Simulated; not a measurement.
Problem. Charge is removed step by step from the 6p3/2 level of the protactinium ion Pa+, starting from [Hg] 5f2 6p(1/2: 2, 3/2: 4) 7s2. Code: a radial shooting solver on a logarithmic mesh with Libxc functionals. Model: Dirac Kohn-Sham, PBEsol, spin-unpolarised, spherical densities, point nucleus; open shells fill j = l - 1/2 first. At the starting occupation the eigenvalue is -27.405 eV. Estimate the energy to remove one whole electron from this level, the eigenvalue at the end, and how far E(n) bends from a straight line.

Solution. Delta-SCF 32.307 eV; final eigenvalue -37.350 eV; the deviation from the straight line is -1.244 eV at 0.5 electron removed, the largest on the grid computed. Slater's transition state (half an electron removed) gives 32.272 eV. Integrating minus the eigenvalue over the occupation (Janak's theorem) gives 32.307 eV. The mean slope of the eigenvalue, de/dn, is 9.94 eV per electron.

Run times: 5 timed runs behind this took 0.24 to 0.25 s of wall time each (median 0.24 s), on one thread (processor not recorded).
